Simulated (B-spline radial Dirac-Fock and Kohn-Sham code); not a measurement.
## Elastic and transport cross sections of moscovium for positrons

Level of theory: relativistic (Dirac) partial waves in the static field of the Dirac-Fock atom, without polarisation or absorption potentials; a B-spline atomic structure program. Below a few hundred eV the neglected polarisation potential matters, most of all at small angles. σ_tr1 and σ_tr2 weight the cross section with 1 − P₁ and 1 − P₂ of cos θ; "backward" is the share scattered beyond 90°.

```csv
energy (eV),σ (a₀²),σ_tr1 (a₀²),σ_tr2 (a₀²),σ/σ_tr1,backward (%)
183,22.3,4.04,6.80,5.52,5.3
288,19.1,2.96,5.09,6.45,4.4
405,17.0,2.32,4.05,7.31,3.7
450,16.3,2.15,3.77,7.61,3.6
496,15.8,1.99,3.52,7.90,3.4
543,15.2,1.86,3.30,8.19,3.3
1600,9.96,0.768,1.43,13.0,1.8
4680,6.18,0.276,0.552,22.4,0.90
9370,4.41,0.130,0.271,34.0,0.53
19100,3.05,0.0558,0.122,54.6,0.29
22100,2.81,0.0465,0.102,60.5,0.25
43300,1.94,0.0192,0.0443,101,0.13
59200,1.63,0.0125,0.0294,131,0.088
65300,?,?,?,?,?
90900,1.29,0.00678,0.0164,190,0.052
118000,1.12,0.00464,0.0114,242,0.037
```

Q: Fill in the row for 65.3 keV.

A: σ = 1.54 a₀², σ_tr1 = 0.0109 a₀², σ_tr2 = 0.0258 a₀², σ/σ_tr1 = 142, backward 0.079 %. The ratio σ/σ_tr1 is roughly the number of elastic collisions that randomise the direction.

Values without a named source are computed, but for edge energies of neutral atoms, which are taken from tables.
